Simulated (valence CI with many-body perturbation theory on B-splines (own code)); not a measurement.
## E1 transitions of Cm65+

Computed by relativistic CI+MBPT: three valence electrons over a frozen Dirac-Fock core [Ar] 3d10, radial functions for each j: 11 s, 11 p, 10 d, 8 f, 5 g, 2 h, with the one-electron correlation potential Σ1 (screened to all orders), the two-electron term Σ2, the three-electron term Σ3, Breit, model QED; selected single and double excitations, second order for the rest, scaled by the run's own slope (own B-spline code, finite nucleus).

No measured spectrum was set against this ion. As an estimate, large intervals hold to a few tenths of a per cent, small ones and those within an open d or f shell to about a per cent.

Lines 51 to 100 of 554 in falling wavelength, among levels below 1855.3 eV, chosen from the strongest by gf and those to the six lowest levels. Wavelengths and rates use the calculated energies. Electric multipoles are in the length gauge, E1 and E2 with the static RPA response of the core. Weak lines are less certain than strong ones. Lines between different terms over intervals too small for the method are left out, as are lines whose strength nearly cancels. The highest levels of a list are the least certain.

Levels are named by their leading jj configuration (3d3/2^4 stands for four electrons in 3d with j = 3/2), which in mixed levels can hold well under half, so a name can repeat and another be missing. Letters in brackets count levels of one name in rising energy.

| λ vac (Å) | Upper | Lower | A (s⁻¹) | S (a.u.) with core polarisation | S without |
| --- | --- | --- | --- | --- | --- |
| 70.69 | (4p1/2 4p3/2 4f7/2) J=11/2 | (4s 4p3/2 4f7/2) J=11/2 | 5.42e+10 | 1.13e-01 | 1.19e-01 |
| 70.54 | (4p1/2^2 4p3/2) J=3/2 | (4s 4p1/2 4p3/2) J=5/2 | 1.26e+11 | 8.74e-02 | 9.20e-02 |
| 69.96 | (4p1/2 4p3/2^2) J=5/2 | (4s 4p3/2^2) J=5/2 | 5.84e+10 | 5.92e-02 | 6.23e-02 |
| 69.19 | (4p1/2 4p3/2 4d5/2) J=9/2 | (4s 4p3/2 4d5/2) J=9/2 | 5.62e+10 | 9.19e-02 | 9.67e-02 |
| 69.02 | (4p1/2 4p3/2 4d3/2) J=5/2 [b] | (4s 4p3/2 4d3/2) J=7/2 | 9.68e+10 | 9.43e-02 | 9.92e-02 |
| 65.73 | (4p1/2^2 4p3/2) J=3/2 | (4s 4p1/2 4p3/2) J=3/2 [a] | 3.27e+10 | 1.84e-02 | 1.93e-02 |
| 61.36 | (4s 4p1/2 4d3/2) J=3/2 [a] | (4s 4p1/2 4p3/2) J=3/2 [b] | 3.81e+10 | 1.74e-02 | 1.82e-02 |
| 57.86 | (4s 4p1/2 4d3/2) J=5/2 | (4s 4p1/2 4p3/2) J=3/2 [b] | 9.30e+09 | 5.33e-03 | 5.60e-03 |
| 56.67 | (4s 4p1/2 4d3/2) J=3/2 [a] | (4s 4p1/2 4p3/2) J=5/2 | 1.28e+10 | 4.60e-03 | 4.82e-03 |
| 54.42 | (4p1/2 4d3/2 4d5/2) J=9/2 | (4p1/2 4p3/2 4d5/2) J=9/2 | 8.03e+10 | 6.39e-02 | 6.69e-02 |
| 53.67 | (4s 4p1/2 4d3/2) J=5/2 | (4s 4p1/2 4p3/2) J=5/2 | 5.04e+10 | 2.31e-02 | 2.41e-02 |
| 53.52 | (4s 4p1/2 4d3/2) J=3/2 [a] | (4s 4p1/2 4p3/2) J=3/2 [a] | 1.34e+10 | 4.06e-03 | 4.24e-03 |
| 53.18 | (4s 4p1/2 4d3/2) J=1/2 | (4s 4p1/2 4p3/2) J=3/2 [b] | 4.70e+09 | 6.98e-04 | 7.24e-04 |
| 52.38 | (4s 4p1/2 4d3/2) J=3/2 [b] | (4s 4p1/2 4p3/2) J=3/2 [b] | 1.18e+10 | 3.34e-03 | 3.49e-03 |
| 51.87 | (4s^2 4p3/2) J=3/2 | (4s 4p1/2^2) J=1/2 | 4.87e+08 | 1.34e-04 | 1.40e-04 |
| 50.84 | (4s 4p1/2 4d3/2) J=5/2 | (4s 4p1/2 4p3/2) J=3/2 [a] | 1.56e+09 | 6.08e-04 | 6.32e-04 |
| 50.82 | (4s^2 4d3/2) J=3/2 | (4s^2 4p3/2) J=3/2 | 2.63e+10 | 6.82e-03 | 7.10e-03 |
| 48.92 | (4s 4p1/2 4d3/2) J=3/2 [b] | (4s 4p1/2 4p3/2) J=5/2 | 1.05e+09 | 2.43e-04 | 2.49e-04 |
| 47.67 | (4s 4p3/2 4f7/2) J=7/2 [b] | (4s 4p3/2 4d5/2) J=5/2 [b] | 1.11e+11 | 4.76e-02 | 4.94e-02 |
| 47.40 | (4s 4d5/2 4f7/2) J=9/2 | (4s 4d5/2^2) J=9/2 | 8.30e+10 | 4.36e-02 | 4.53e-02 |
| 47.19 | (4s 4p1/2 4d3/2) J=1/2 | (4s 4p1/2 4p3/2) J=3/2 [a] | 1.50e+10 | 1.56e-03 | 1.63e-03 |
| 47.11 | (4p1/2 4p3/2 4f7/2) J=9/2 [b] | (4p1/2 4p3/2 4d5/2) J=7/2 [b] | 1.04e+11 | 5.38e-02 | 5.58e-02 |
| 47.02 | (4s 4p3/2 4f7/2) J=3/2 | (4s 4p3/2 4d5/2) J=1/2 | 2.36e+11 | 4.84e-02 | 5.04e-02 |
| 46.85 | (4s 4p3/2 4f7/2) J=7/2 [a] | (4s 4p3/2 4d5/2) J=7/2 [a] | 9.04e+10 | 3.67e-02 | 3.82e-02 |
| 46.59 | (4p1/2 4p3/2 4f7/2) J=3/2 | (4p1/2 4p3/2 4d5/2) J=1/2 | 1.83e+11 | 3.65e-02 | 3.80e-02 |
| 46.56 | (4s 4p1/2 4d3/2) J=3/2 [b] | (4s 4p1/2 4p3/2) J=3/2 [a] | 3.19e+10 | 6.36e-03 | 6.63e-03 |
| 46.45 | (4s 4d3/2 4f7/2) J=7/2 [b] | (4s 4d3/2 4d5/2) J=5/2 [b] | 1.85e+11 | 7.32e-02 | 7.62e-02 |
| 46.35 | (4p1/2 4p3/2 4f7/2) J=5/2 [b] | (4p1/2 4p3/2 4d5/2) J=3/2 [b] | 1.79e+11 | 5.28e-02 | 5.48e-02 |
| 46.23 | (4s 4p3/2 4f7/2) J=9/2 [b] | (4s 4p3/2 4d5/2) J=7/2 [a] | 9.60e+10 | 4.68e-02 | 4.86e-02 |
| 46.13 | (4s 4d3/2 4f7/2) J=3/2 | (4s 4d3/2 4d5/2) J=1/2 | 2.95e+11 | 5.72e-02 | 5.96e-02 |
| 46.12 | (4s 4d3/2 4f7/2) J=5/2 [b] | (4s 4d3/2 4d5/2) J=3/2 [b] | 1.49e+11 | 4.34e-02 | 4.51e-02 |
| 45.92 | (4s 4p1/2 4f7/2) J=5/2 | (4s 4p1/2 4d5/2) J=3/2 | 4.58e+11 | 1.31e-01 | 1.37e-01 |
| 45.89 | (4s 4p1/2 4f7/2) J=7/2 [b] | (4s 4p1/2 4d5/2) J=5/2 [b] | 3.63e+11 | 1.39e-01 | 1.44e-01 |
| 45.87 | (4s 4p3/2 4f7/2) J=5/2 [b] | (4s 4p3/2 4d5/2) J=3/2 [b] | 2.25e+11 | 6.43e-02 | 6.69e-02 |
| 45.55 | (4s 4p3/2 4f7/2) J=7/2 [a] | (4s 4p3/2 4d5/2) J=5/2 [a] | 2.50e+11 | 9.32e-02 | 9.70e-02 |
| 45.49 | (4s 4p3/2 4f7/2) J=5/2 [a] | (4s 4p3/2 4d5/2) J=3/2 [a] | 2.87e+11 | 8.01e-02 | 8.34e-02 |
| 45.32 | (4s^2 4f7/2) J=7/2 | (4s^2 4d5/2) J=5/2 | 4.67e+11 | 1.72e-01 | 1.79e-01 |
| 45.30 | (4p1/2 4p3/2 4f7/2) J=7/2 [b] | (4s 4d3/2^2) J=5/2 | 9.05e+10 | 3.32e-02 | 3.45e-02 |
| 45.20 | (4p1/2^2 4f7/2) J=7/2 | (4p1/2^2 4d5/2) J=5/2 | 3.50e+11 | 1.27e-01 | 1.32e-01 |
| 45.19 | (4s 4d3/2 4f7/2) J=7/2 [b] | (4s 4d3/2 4d5/2) J=7/2 [b] | 1.01e+11 | 3.68e-02 | 3.83e-02 |
| 45.16 | (4s 4p1/2 4f7/2) J=7/2 [a] | (4s 4p1/2 4d5/2) J=5/2 [a] | 4.21e+11 | 1.53e-01 | 1.59e-01 |
| 45.05 | (4s 4p1/2 4f7/2) J=9/2 | (4s 4p1/2 4d5/2) J=7/2 | 3.47e+11 | 1.57e-01 | 1.63e-01 |
| 44.99 | (4s 4d3/2 4f7/2) J=5/2 [a] | (4s 4d3/2 4d5/2) J=3/2 [a] | 3.36e+11 | 9.05e-02 | 9.42e-02 |
| 44.91 | (4s 4d3/2 4f7/2) J=7/2 [a] | (4s 4d3/2 4d5/2) J=5/2 [a] | 2.94e+11 | 1.05e-01 | 1.10e-01 |
| 44.88 | (4p1/2 4p3/2 4f7/2) J=5/2 [a] | (4p1/2 4p3/2 4d5/2) J=3/2 [a] | 3.91e+11 | 1.05e-01 | 1.09e-01 |
| 44.84 | (4s 4d3/2 4f7/2) J=9/2 [b] | (4s 4d3/2 4d5/2) J=7/2 [b] | 2.96e+11 | 1.32e-01 | 1.37e-01 |
| 44.78 | (4p1/2 4p3/2 4f7/2) J=7/2 [b] | (4p1/2 4p3/2 4d5/2) J=5/2 [a] | 1.69e+11 | 6.00e-02 | 6.23e-02 |
| 44.66 | (4s 4p3/2 4f7/2) J=9/2 [c] | (4s 4p3/2 4d5/2) J=7/2 [b] | 3.18e+11 | 1.40e-01 | 1.46e-01 |
| 44.44 | (4s 4d3/2 4f7/2) J=9/2 [a] | (4s 4d3/2 4d5/2) J=7/2 [a] | 2.95e+11 | 1.28e-01 | 1.33e-01 |
| 44.30 | (4s 4p3/2 4f7/2) J=3/2 | (4s 4p3/2 4d5/2) J=3/2 [a] | 2.60e+11 | 4.46e-02 | 4.65e-02 |

Run time: the run behind this needed 1.9 min of wall time on one thread of Arm Neoverse V1. The host was shared with other jobs.
